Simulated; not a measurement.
Candidate structures and what became of them. C3H6Ge, drawn as [GeH3][C]1=CC1. Multiplicity 1 throughout.

Atoms are numbered as in this geometry, which each start damages in one way:

```xyz
10

Ge     1.7222     0.0729     0.0507
C     -0.1953     0.0601    -0.0206
C     -1.4575     0.7483    -0.2187
C     -1.4149    -0.6184     0.0795
H      2.2826    -0.9067    -1.0116
H      2.1870    -0.3702     1.4614
H      2.2383     1.5052    -0.2400
H     -2.0162     1.6517    -0.4363
H     -1.6363    -1.2780    -0.7844
H     -1.7099    -0.8648     1.1200
```
Charge 0, spin multiplicity 1.

A. H9 moved onto Ge1
B. all coordinates scaled by 1.40
C. positions of Ge1 and C2 exchanged
D. bond Ge1-H6 stretched by 1.4 A
E. all coordinates scaled by 1.20
F. all coordinates scaled by 0.85

Task: Which candidates end with the intended bonds (PBE0/def2-TZVP, restricted)?

Result: B, D, E, F. The others end as: A → separated GeH4 + C3H2 (closest contact C···H 3.4 Å), C1=CC=1.[GeH4]; C → lost Ge–H, Ge–H, Ge–H, C–C …; formed Ge–C, C–H, C–H, C–H (bonds: 1 C–C, 2 C–Ge, 6 C–H).

```json
[
 {"": "A", "first stationary point": "very flat minimum", "ΔE (kcal/mol)": "82.6"},
 {"": "B", "first stationary point": "minimum", "ΔE (kcal/mol)": "28.0"},
 {"": "C", "first stationary point": "first-order saddle (Cs; mode on H/C)", "ΔE (kcal/mol)": "0.0"},
 {"": "D", "first stationary point": "minimum", "ΔE (kcal/mol)": "28.0"},
 {"": "E", "first stationary point": "minimum", "ΔE (kcal/mol)": "28.0"},
 {"": "F", "first stationary point": "minimum", "ΔE (kcal/mol)": "28.0"}
]
```

A symmetric start tends to keep its symmetry and may stop on a saddle point; such points were followed down their imaginary modes. ΔE is the electronic energy of the final structure above the lowest one found. Bonds are judged by distance (1.2 times the sum of covalent radii, 1.32 for bridging hydrogen, 1.5 where pieces are held stiffly; atoms across a flat four-ring of two O, N, S or halogen bridges, and doubly bridged s-block atoms, are not joined). These are local relaxations, not a global search.
A: Distances between the pieces and their soft modes are only loosely converged.
B, D, E, F: The multiplicity was held at 1; other spin states were not compared, and one may lie lower.
